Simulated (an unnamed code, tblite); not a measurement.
Forces on Ti(OtBu)Cl3 (C₄H₉Cl₃OTi) at its PBE-D4/def2-SVP geometry. Total charge 0; singlet.

The xTB rows come from tblite.

GFN2-xTB (tblite), largest force 1.77 eV/Å:

```xyz
18
positions Å, forces eV/Å
Ti    2.317    1.080    0.137   -1.634   -0.665   -0.192
O     0.696    0.645   -0.292    0.794   -0.008    0.463
C    -0.504   -0.145   -0.122    1.014    0.755   -0.200
C    -0.626   -0.475    1.370   -0.157   -0.195    0.456
C    -1.671    0.718   -0.612   -0.628    0.118   -0.125
C    -0.325   -1.408   -0.971   -0.141   -0.512   -0.256
H    -1.549   -1.059    1.558    0.526    0.346   -0.115
H     0.243   -1.074    1.707   -0.302    0.292   -0.212
H    -0.665    0.453    1.973    0.047   -0.379   -0.344
H    -1.747    1.647   -0.014    0.128   -0.502   -0.304
H    -2.622    0.157   -0.514    0.533    0.330   -0.067
H    -1.534    0.993   -1.676    0.002   -0.160    0.596
H     0.581   -1.960   -0.652   -0.380    0.325   -0.117
H    -0.218   -1.146   -2.043   -0.035   -0.073    0.588
H    -1.205   -2.072   -0.857    0.506    0.381   -0.071
Cl    3.244    2.208   -1.510   -0.225   -0.362    0.545
Cl    3.366   -0.820    0.522   -0.199    0.683   -0.079
Cl    2.220    2.257    1.995    0.149   -0.374   -0.567
```

PBE-D4/def2-TZVP (unnamed code), largest force 0.29 eV/Å:

```
Ti 0.192 0.019 0.056
O -0.243 -0.063 -0.082
C -0.138 -0.054 0.019
C -0.024 -0.046 0.169
C -0.143 0.108 -0.057
C 0.029 -0.142 -0.113
H 0.240 0.151 -0.049
H -0.232 0.138 -0.092
H -0.008 -0.237 -0.167
H 0.023 -0.251 -0.148
H 0.239 0.141 -0.026
H -0.026 -0.083 0.279
H -0.252 0.125 -0.074
H -0.034 -0.060 0.283
H 0.225 0.170 -0.024
Cl 0.056 0.067 -0.090
Cl 0.077 -0.059 0.015
Cl 0.018 0.078 0.100
```

r2SCAN-D4/def2-TZVP (unnamed code), largest force 0.52 eV/Å:

```
Ti 0.005 -0.048 0.024
O -0.090 -0.053 -0.007
C -0.183 -0.097 0.032
C -0.026 -0.053 0.243
C -0.197 0.164 -0.087
C 0.045 -0.202 -0.161
H 0.427 0.271 -0.102
H -0.397 0.256 -0.172
H -0.001 -0.415 -0.304
H 0.052 -0.446 -0.263
H 0.445 0.240 -0.038
H -0.040 -0.147 0.501
H -0.436 0.247 -0.127
H -0.054 -0.098 0.507
H 0.398 0.317 -0.037
Cl 0.003 0.003 0.005
Cl 0.023 0.051 -0.007
Cl 0.027 0.012 -0.006
```

Wall times with 18 atoms in the input: r2SCAN-D4/def2-TZVP single point in the unnamed code, 8 s on one NVIDIA H100 GPU, with 2 threads; PBE-D4/def2-TZVP single point in the unnamed code, 11 s on one NVIDIA H100 GPU, with 2 threads. They ran on 2 threads of AMD EPYC 7R13, plus one NVIDIA H100 GPU. The hosts and some GPUs were shared, so the times are rough. The unnamed code was a development build.
